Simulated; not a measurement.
Results of a calculation; reference values are marked as such.
All-electron atom: At LXXXI in [He] 2s2 2p1. Level of theory: non-relativistic Kohn-Sham, PBE, spin-unpolarised, spherical densities, point nucleus; relativity is left out, which matters for an element this heavy (a radial shooting solver on a logarithmic mesh with Libxc functionals).

Unscreened Slater integrals over Kohn-Sham orbitals (eV). Empty in this configuration: 3s.

integral,value
"F0(2p,2p)",408.55
"F2(2p,2p)",197.26
"F0(2p,2s)",366.22
"G1(2p,2s)",200.66
"F0(2p,1s)",547.63
"G1(2p,1s)",112.02
"F0(2p,3s)",194.40
"G1(2p,3s)",21.035
"F0(2s,2s)",340.55
"F0(2s,1s)",475.50
"G0(2s,1s)",48.967
"F0(2s,3s)",188.74
"G0(2s,3s)",16.655
"F0(1s,1s)",1437.6
"F0(1s,3s)",222.81
"G0(1s,3s)",12.633
"F0(3s,3s)",148.80

Derived for the open shells (J is the average intra-shell exchange parameter used in DFT+U). 2p: J = F2/5 = 39.45 eV.

The calculation behind this took 0.03 s (wall time) on one thread (processor not recorded).
